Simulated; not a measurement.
Computed with an electronic-structure code on PBE0-D4/def2-TZVP structures; ΔE is electronic, products minus reactants. CCSD(T)/CBS is the MP2 limit (def2-TZVPP, def2-QZVPP) plus CCSD(T) − MP2 in def2-TZVPP, frozen cores. This one scheme is used for every species. Functionals use def2-TZVPP. B3LYP here is the variant with VWN-RPA as its local correlation; programs differ in this. Each species was taken in one conformer, which may not be the lowest.

`O[B-]1(F)OC(C(F)(F)F)=CC(C(F)(F)F)=[O+]1` + CH₄ → `C[B-]1(F)OC(C(F)(F)F)=CC(C(F)(F)F)=[O+]1` + H₂O  (formal exchange of groups at a B–O bond)

**Question.** Is it downhill or uphill in electronic energy at CCSD(T)/CBS, and by how much? (Best estimate.)

**Answer.** The program gave: Uphill: ΔE = +102.2 kJ/mol.

**Question.** What do these levels give: ωB97X-V, B2PLYP, r2SCAN, B3LYP, LC-ωPBE, HF/def2-SVP, CCSD(T)/def2-SVP, HF/def2-TZVPP, CCSD(T)/def2-TZVPP, MP2/def2-QZVPP, SCS-MP2/def2-QZVPP, HF/CBS(def2)? (Best estimate.)

**Answer.** The program gave: ωB97X-V 107.4, B2PLYP 112.7, r2SCAN 114.4, B3LYP 115.9, LC-ωPBE 106.5, HF/def2-SVP 135.8, CCSD(T)/def2-SVP 126.6, HF/def2-TZVPP 124.4, CCSD(T)/def2-TZVPP 106.5, MP2/def2-QZVPP 102.5, SCS-MP2/def2-QZVPP 105.3, HF/CBS(def2) 123.7 kJ/mol.

Largest T1 diagnostic among the species: 0.015.

Leaving LDA and LC-ωPBE aside and taking each functional with its dispersion term where it has one, the values, not all of them listed here, spread over 12.5 kJ/mol, from revPBE-D4 to BHLYP-D4. LDA lies +3.1 kJ/mol from PBE without D4. In def2-TZVPP, CCSD(T) changes the Hartree–Fock value by −17.9 kJ/mol (the triples alone add −1.6 kJ/mol) and MP2 changes it by −19.2 kJ/mol.

Wall times of runs on species here (3 to 20 atoms): PBE0-D4/def2-TZVP vibrational analysis (2 runs), 0.8 to 1.7 s each on 2 threads; CCSD(T)/def2-TZVPP single point (4 runs), 0.3 s to 1.9 min each on 2 to 11 threads, plus one NVIDIA H100 GPU for 2 of the runs. The processor was AMD EPYC 7R13 (where recorded). Some hosts were shared with other jobs. The program was a development build.
